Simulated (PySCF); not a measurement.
Geometry:
| atom | x (Å) | y (Å) | z (Å) |
| --- | --- | --- | --- |
| Al1 | -0.051 | -0.001 | -0.820 |
| C2 | 0.113 | -0.005 | 1.352 |
| O3 | 0.153 | 0.002 | 2.470 |
| F4 | 1.567 | 0.015 | -1.176 |
| F5 | -0.901 | 1.420 | -0.901 |
| F6 | -0.881 | -1.431 | -0.925 |

Geometry: PBE0-D3(BJ)/def2-SVP; GIAO absolute shieldings from PySCF 2.14.0 with density-fitted response routines, gas phase, non-relativistic, averaged over equivalent atoms.

At B3LYP/pcSseg-1 (pcSseg-2 on Al) (128 basis functions, 7.3 s wall time on 1 thread of an x86-64 server CPU, shared host):
```csv
atoms,σ (ppm)
Al1,510.8
C2,4.8
O3,-67.4
F4/F5/F6,346.7
```

**Question.** What do these become at PBE/pcSseg-1 (pcSseg-2 on Al)?

**Answer.** 
```json
{"atoms": "Al1", "σ at PBE/pcSseg-1 (pcSseg-2 on Al)": "501.6", "change": "-9.2"}
{"atoms": "C2", "σ at PBE/pcSseg-1 (pcSseg-2 on Al)": "10.7", "change": "+5.9"}
{"atoms": "O3", "σ at PBE/pcSseg-1 (pcSseg-2 on Al)": "-63.5", "change": "+3.9"}
{"atoms": "F4/F5/F6", "σ at PBE/pcSseg-1 (pcSseg-2 on Al)": "325.4", "change": "-21.3"}
```

The largest change is at F4/F5/F6 (fluorine bonded to Al). Cost: 128 basis functions, 10 s wall time on 1 thread of an x86-64 server CPU, shared host.
